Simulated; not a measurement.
Reactions of C2H6F2Si, SMILES `CC(F)[SiH2]F`.

Computed with an electronic-structure code on PBE0-D4/def2-TZVP structures; ΔE is electronic, products minus reactants. CCSD(T)/CBS adds triple-zeta CCSD(T) − MP2 to the extrapolated MP2 energy (def2 sets, frozen cores). This one scheme is used for every species, atoms too. Functionals use def2-TZVPP. Open shells (•) are unrestricted, without spin–orbit coupling. Spin–orbit coupling would lower the free atoms: a little for C, F, Si. Each species was taken in one conformer, which may not be the lowest.

| reaction | MP2/CBS(def2) (kcal/mol) | ωB97X-V (kcal/mol) | ωB97M-V (kcal/mol) | HF/CBS(def2) (kcal/mol) | CCSD(T)/CBS(def2) (kcal/mol) |
| --- | --- | --- | --- | --- | --- |
| `CC(F)[SiH2]F` + `C=C=C[SiH3]` → `C=C=C[SiH2]C` + `FC[SiH2]F` | -8.4 | -7.1 | -7.7 | -6.8 | -7.7 |
| `CC(F)[SiH2]F` + PH₃ → `F[SiH2]P` + `CCF` | -10.1 | -9.1 | -8.6 | -9.8 | -9.7 |
| `CC(F)[SiH2]F` → `C[SiH2]F` + `[CH]F` | 87.9 | 83.5 | 81.5 | 70.4 | 81.9 |
| `CC(F)[SiH2]F` → 2 C• + 2 F• + 6 H• + Si• | 1000.3 | 985.9 | 984.8 | 737.3 | 984.3 |
| `CC(F)[SiH2]F` → `CC(F)F` + `[SiH2]` | 97.6 | 91.0 | 88.4 | 85.3 | 91.1 |
| `CC(F)[SiH2]F` + `BC(=C)O` → `BC(=C)O[SiH2]F` + `CCF` | -30.0 | -28.2 | -28.3 | -34.0 | -29.2 |
| `CC(F)[SiH2]F` → `C[SiH](F)CF` | -10.1 | -9.5 | -10.2 | -9.4 | -9.8 |
| `CC(F)[SiH2]F` + SiH₄ → `CC(F)[SiH2][SiH3]` + H–F | 31.6 | 31.6 | 32.6 | 39.7 | 30.5 |
| `CC(F)[SiH2]F` + HCl → `F[SiH2]Cl` + `CCF` | -31.6 | -30.0 | -30.0 | -34.5 | -30.2 |
| `CC(F)[SiH2]F` + `N=C(N)S` → `N=C(S)N[SiH2]F` + `CCF` | -23.5 | -21.2 | -21.4 | -24.6 | -22.5 |

Largest T1 diagnostic: 0.018, for `[CH]F`.

Wall times of runs on species here (2 to 14 atoms): PBE0-D4/def2-TZVPP single point (21 runs), 0.15 to 15 s each; wB97X-V/def2-TZVPP single point (21 runs), 0.4 to 32 s each; PBE0-D4/def2-TZVP relaxation (21 runs), 0.65 to 92 s each; PBE0-D4/def2-TZVP vibrational analysis (15 runs), 0.9 s to 6.5 min each. They ran on 2 to 4 threads of various AMD EPYC, Arm Neoverse and Intel Xeon processors (where recorded). Some hosts were shared, and the program was a development build.
